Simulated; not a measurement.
Values are calculated unless marked as measured or tabulated.
All-electron atom: Cs XXIX in [Ar] 3d9 (the NIST ground configuration). Level of theory: Dirac Kohn-Sham, BLYP, spin-unpolarised, spherical densities, finite nucleus; open shells are shared between the two j in proportion to 2j + 1; Fermi nuclear charge, rms radius 4.8041 fm (a radial shooting solver on a logarithmic mesh with Libxc functionals).

Unscreened Slater integrals over Kohn-Sham orbitals (hartree). Large and small components are both included. Empty in this configuration: 4s1/2.

| integral | value |
|---|---|
| F0(3d5/2,3d5/2) | 3.4470 |
| F2(3d5/2,3d5/2) | 1.7522 |
| F4(3d5/2,3d5/2) | 1.1261 |
| F0(3d5/2,3d3/2) | 3.4689 |
| F2(3d5/2,3d3/2) | 1.7596 |
| G2(3d5/2,3d3/2) | 1.7445 |
| G4(3d5/2,3d3/2) | 1.1210 |
| F0(3d5/2,3p3/2) | 3.2242 |
| F2(3d5/2,3p3/2) | 1.5542 |
| G1(3d5/2,3p3/2) | 1.7089 |
| G3(3d5/2,3p3/2) | 1.1236 |
| F0(3d5/2,3p1/2) | 3.2942 |
| G3(3d5/2,3p1/2) | 1.1743 |
| F0(3d5/2,4s1/2) | 1.8823 |
| G2(3d5/2,4s1/2) | 0.17664 |
| F0(3d3/2,3d3/2) | 3.4914 |
| F2(3d3/2,3d3/2) | 1.7677 |
| F0(3d3/2,3p3/2) | 3.2414 |
| F2(3d3/2,3p3/2) | 1.5527 |
| G1(3d3/2,3p3/2) | 1.6949 |
| G3(3d3/2,3p3/2) | 1.1145 |
| F0(3d3/2,3p1/2) | 3.3127 |
| G1(3d3/2,3p1/2) | 1.8042 |
| F0(3d3/2,4s1/2) | 1.8864 |
| G2(3d3/2,4s1/2) | 0.17537 |
| F0(3p3/2,3p3/2) | 3.0907 |
| F2(3p3/2,3p3/2) | 1.5550 |
| F0(3p3/2,3p1/2) | 3.1483 |
| G2(3p3/2,3p1/2) | 1.5680 |
| F0(3p3/2,4s1/2) | 1.8504 |
| G1(3p3/2,4s1/2) | 0.18480 |
| F0(3p1/2,3p1/2) | 3.2106 |
| F0(3p1/2,4s1/2) | 1.8635 |
| G1(3p1/2,4s1/2) | 0.18607 |
| F0(4s1/2,4s1/2) | 1.4969 |

The run behind this took 0.12 s of wall time on one thread (processor not recorded).
